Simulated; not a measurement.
**A barrier at the coupled-cluster level**

Start structure (CH13ClSi4, closed shell), relaxed at PBE0-D4/def2-TZVP:

```json
{"atom": "Si1", "x (Å)": "0.0400", "y (Å)": "-0.3647", "z (Å)": "-0.3486"}
{"atom": "Si2", "x (Å)": "1.8045", "y (Å)": "-0.3103", "z (Å)": "1.1855"}
{"atom": "Si3", "x (Å)": "0.0185", "y (Å)": "1.6928", "z (Å)": "-1.4821"}
{"atom": "Si4", "x (Å)": "-1.9390", "y (Å)": "-0.7566", "z (Å)": "0.8550"}
{"atom": "C5", "x (Å)": "0.3176", "y (Å)": "-1.7674", "z (Å)": "-1.5858"}
{"atom": "H6", "x (Å)": "0.0794", "y (Å)": "2.0380", "z (Å)": "2.1978"}
{"atom": "Cl7", "x (Å)": "-1.0122", "y (Å)": "2.6712", "z (Å)": "1.9562"}
{"atom": "H8", "x (Å)": "3.1147", "y (Å)": "-0.0665", "z (Å)": "0.5213"}
{"atom": "H9", "x (Å)": "1.9003", "y (Å)": "-1.5716", "z (Å)": "1.9710"}
{"atom": "H10", "x (Å)": "1.6002", "y (Å)": "0.7999", "z (Å)": "2.1669"}
{"atom": "H11", "x (Å)": "-1.3614", "y (Å)": "2.2194", "z (Å)": "-1.6524"}
{"atom": "H12", "x (Å)": "0.8411", "y (Å)": "2.7131", "z (Å)": "-0.7801"}
{"atom": "H13", "x (Å)": "0.6096", "y (Å)": "1.4791", "z (Å)": "-2.8344"}
{"atom": "H14", "x (Å)": "-2.3228", "y (Å)": "-2.1838", "z (Å)": "0.6558"}
{"atom": "H15", "x (Å)": "-1.7458", "y (Å)": "-0.5348", "z (Å)": "2.3125"}
{"atom": "H16", "x (Å)": "-3.0580", "y (Å)": "0.0997", "z (Å)": "0.3806"}
{"atom": "H17", "x (Å)": "0.3625", "y (Å)": "-2.7313", "z (Å)": "-1.0746"}
{"atom": "H18", "x (Å)": "-0.4994", "y (Å)": "-1.8055", "z (Å)": "-2.3098"}
{"atom": "H19", "x (Å)": "1.2502", "y (Å)": "-1.6209", "z (Å)": "-2.1346"}
```

The step: CH₁₂Si₄ ([CH3][Si]([SiH3])([SiH3])[SiH3]) + HCl → CH₉ClSi₃ ([CH3][Si]([SiH3])([SiH3])[Cl]) + SiH₄; bonds formed: Si1–Cl7, Si2–H6; bonds broken: Si1–Si2, H6–Cl7. Program: an electronic-structure code. Basis: def2-TZVPP and def2-QZVPP. Cores are frozen in the correlated methods. Extrapolation: Hartree–Fock as exp(−7.88 √X), correlation as X^−2.97. Energies below are by CCSD(T) at an estimated basis limit (MP2 extrapolated from triple and quadruple zeta, plus CCSD(T) − MP2 in triple zeta).

Problem. What are the electronic barrier and the energy of the step, from the start structure to the end structure? (To be estimated.)

Solution. By the calculation: Barrier 1.446 eV; step energy -0.909 eV (downhill); reverse barrier, their difference, 2.355 eV. Barrier and step energy count from the start structure, the reverse barrier from the end structure.

The saddle point: One imaginary mode of 417i cm⁻¹.
```csv
pair,start (Å),saddle (Å),end (Å)
Si1–Cl7,3.95,2.82,2.08
Si2–H6,3.08,1.66,1.48
Si1–Si2,2.34,2.67,4.76
H6–Cl7,1.28,1.90,3.44
```

Zero-point energy (harmonic, PBE0-D4): ZPE is 3.282 eV at the start and 3.271 eV at the saddle, so the barrier goes from 1.446 to 1.435 eV.

No T1 diagnostic of these runs exceeds 0.014.

Labels in which every atom is bracketed show which atoms are joined, not bond orders.

For scale, one of the runs: CCSD(T)/def2-TZVPP, 423 basis functions, launched by `dft run in.yaml --threads 4 --pin off --events-out ev --progress --plain --max-ram 66560MiB --backend cuda --devices 0, --max-vram 37GiB`. Hardware: 4 CPU threads of an AMD EPYC 7R13 and a share of one NVIDIA H100, shared host. Wall time 22 s; peak host memory 0.96 GiB.
